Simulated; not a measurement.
Species: Ti VI. Configuration: [He] 2s2 2p(1/2: 2, 3/2: 3) 3s2 3p6 (not the ground configuration).

All-electron calculation, Dirac Kohn-Sham, relativistic LDA (MacDonald-Vosko exchange, VWN5 correlation), spin-unpolarised, spherical densities, finite nucleus; Fermi nuclear charge, rms radius 3.5921 fm. Program: a radial shooting solver on a logarithmic mesh with Libxc functionals.

Energy parts (eV):
| part | energy |
|---|---|
| total | -22541.139 |
| kinetic | 22730.638 |
| electron-nucleus | -52099.904 |
| Hartree | 7800.667 |
| exchange-correlation | -972.540 |

Orbitals (lengths in bohr, moments of r in powers of bohr; <r^-3> diverges for s and p1/2):
orbital  occ.  eigenvalue (eV)  <r^-3>  small-component weight
1s1/2       2        -4982.236       -                6.17e-03
2s1/2       2        -648.2650       -                1.11e-03
2p1/2       2        -565.3717       -                1.09e-03
2p3/2       3        -559.3678   270.0                1.08e-03
3s1/2       2        -140.3453       -                2.69e-04
3p1/2       2        -116.3554       -                2.45e-04
3p3/2       4        -115.4859   39.30                2.43e-04

The highest occupied level is 3p3/2 at -115.49 eV. The electron density at the nucleus is 8456 e/bohr^3. Summed over all electrons, <r^2> = 9.130 bohr^2, which gives a Langevin (diamagnetic) susceptibility term of -7.23 x 10^-6 cm^3/mol.

Run time: the run behind this took 0.05 s of wall time on one thread (processor not recorded).
